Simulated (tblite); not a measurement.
Species: C3H15GeNSi2.
Atom-mapped SMILES: `[CH3:1][CH2:2][CH2:3][GeH2:4][Si@H:5]([NH2:6])[SiH3:7]` (hydrogens: H8, H9, H10 on C1; H11, H12 on C2; H13, H14 on C3; H15, H16 on Ge4; H17 on Si5; H18, H19 on N6; H20, H21, H22 on Si7)

Computed with GFN2-xTB (tblite), gas phase: L-BFGS steps from a force-field or distance-geometry start until the largest atomic force falls under 0.01 eV/Å.

Geometry at step 5:
```
atom  x, y, z in Å
C1     -3.7636   -0.2765   -0.2879
C2     -2.4967   -0.2564    0.5363
C3     -1.4761    0.5996   -0.1904
Ge4     0.3019    0.7337    0.6826
Si5     1.9364   -0.4150   -0.4822
N6      2.3851   -1.8502    0.3552
Si7     3.7673    0.9401   -0.4600
H8     -3.5534   -0.7632   -1.2336
H9     -4.0793    0.7440   -0.4921
H10    -4.5672   -0.8122    0.2025
H11    -2.6687    0.1740    1.5221
H12    -2.0990   -1.2632    0.6915
H13    -1.3496    0.1935   -1.1951
H14    -1.8971    1.5989   -0.3491
H15     0.5906    2.2104    0.7004
H16     0.1605    0.3704    2.1248
H17     1.4630   -0.6686   -1.8469
H18     1.6965   -2.5096    0.6742
H19     3.1467   -2.3856   -0.0238
H20     4.8504    0.2596   -1.1547
H21     4.1684    1.1714    0.9267
H22     3.4736    2.2245   -1.1021
```

Problem. Give the atomic forces at this geometry.

Solution. 
```
atom  Fx (eV/Å)  Fy (eV/Å)  Fz (eV/Å)
  C1     -0.130     -0.135     -0.022
  C2      0.247      0.156      0.159
  C3      0.065      0.234     -0.132
 Ge4     -0.326     -0.105     -0.230
 Si5      0.063      0.027     -0.018
  N6      0.031     -0.227      0.060
 Si7      0.107      0.015      0.012
  H8     -0.095     -0.060     -0.190
  H9     -0.122     -0.026      0.026
 H10     -0.133     -0.044      0.099
 H11     -0.153      0.019      0.117
 H12     -0.079     -0.029     -0.082
 H13      0.154     -0.077     -0.087
 H14      0.058     -0.046      0.156
 H15      0.099      0.070      0.124
 H16     -0.109      0.047      0.252
 H17     -0.179     -0.088     -0.211
 H18     -0.259      0.034      0.092
 H19      0.208      0.013     -0.039
 H20      0.281      0.108     -0.091
 H21      0.137      0.130     -0.020
 H22      0.135     -0.014      0.026
```

The largest, 0.41 eV/Å, acts on Ge4; the rms over all components is 0.132 eV/Å. The forces sum to zero within rounding, as they must for an isolated molecule in no field.

Problem. Give the force on Ge4 in Eh/bohr and in nN.

Solution. 0.413 eV/Å ÷ 51.422 = 0.00802 Eh/bohr, and 0.413 eV/Å × 1.602 = 0.66 nN.

Problem. How far is this geometry from the end of the optimisation?

Solution. 0.220 eV above it, and 0.746 Å rms away after alignment. The bonds farthest from their final lengths, with half the difference of the two atoms' forces along the bond (positive lengthens):

| bond | now (Å) | final (Å) | force along bond (eV/Å) |
| --- | --- | --- | --- |
| Ge4–Si5 | 2.313 | 2.354 | +0.05 |
| Si5–Si7 | 2.278 | 2.313 | +0.01 |
| Ge4–H16 | 1.494 | 1.517 | +0.20 |
| Si5–H17 | 1.467 | 1.486 | +0.14 |
| C1–C2 | 1.512 | 1.524 | +0.21 |
| Si7–H20 | 1.456 | 1.467 | +0.07 |

The angle farthest from its final value is Ge4–Si5–Si7, 105.5° against 116.3°.

Of the 6 listed bonds off by 0.010 Å or more, this force points towards the final length in 6.

The cost below is that of the whole relaxation. The run took 2.8 s on one thread, Arm Neoverse N1 (aarch64) (shared host).
